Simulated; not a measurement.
Reaction (ligand exchange at the Si–C bond): `N[SiH2]CS[SiH3]` + `CCO` → `CCO[SiH2]N` + `CS[SiH3]`

Program: an electronic-structure code. Geometries: PBE0-D4/def2-TZVP. ΔE: electronic, gas phase. CCSD(T)/CBS is the MP2 limit (def2-TZVPP, def2-QZVPP) plus CCSD(T) − MP2 in def2-TZVPP, frozen cores. Functionals use def2-TZVPP. B3LYP here is the variant with VWN-RPA as its local correlation; programs differ in this. Each species was taken in one conformer, which may not be the lowest.

| level | ΔE (kcal/mol) | difference from CCSD(T)/CBS |
| --- | --- | --- |
| r2SCAN-D4 | -26.4 | -0.2 |
| PBE0-D4 | -24.5 | 1.7 |
| B3LYP-D4 | -26.8 | -0.6 |
| ωB97X-V | -26.5 | -0.3 |
| ωB97M-V | -26.4 | -0.2 |
| PBE | -24.5 | 1.7 |
| B3LYP | -28.0 | -1.8 |
| HF/def2-TZVPP | -30.7 | -4.5 |
| MP2/def2-TZVPP | -26.4 | -0.2 |
| SCS-MP2/def2-TZVPP | -27.3 | -1.1 |
| CCSD/def2-TZVPP | -26.9 | -0.7 |
| CCSD(T)/def2-TZVPP | -26.3 | -0.1 |
| HF/def2-QZVPP | -31.0 | -4.8 |
| MP2/def2-QZVPP | -26.4 | -0.2 |
| SCS-MP2/def2-QZVPP | -27.3 | -1.1 |
| CCSD/CBS(def2) | -26.8 | -0.6 |
| CCSD(T)/CBS | -26.2 | 0 |

Largest T1 diagnostic among the species: 0.011.

In def2-TZVPP, CCSD(T) changes the Hartree–Fock value by +4.4 kcal/mol (the triples alone add +0.6 kcal/mol) and MP2 changes it by +4.3 kcal/mol. The D4 term adds +1.2 kcal/mol with B3LYP and +0.6 kcal/mol with PBE0; it sums over pairs of atoms, weighted by their polarisabilities, and B3LYP, whose exchange is more repulsive, gets the larger term.

CCSD(T)/CBS has its own doubt, a few kJ/mol and more with outer-core shells, so smaller differences from it don't rank the levels.

Wall times of runs on species here (9 to 14 atoms): PBE0-D4/def2-TZVPP single point (4 runs), 1.2 to 4 s each on 2 to 4 threads, plus one NVIDIA H100 GPU for one of the runs; PBE0-D4/def2-TZVP vibrational analysis (2 runs), 39 to 63 s each on 2 to 4 threads. They ran on various AMD EPYC and Arm Neoverse processors (where recorded). Some hosts and some GPUs were shared, so the times are rough. The program was a development build.
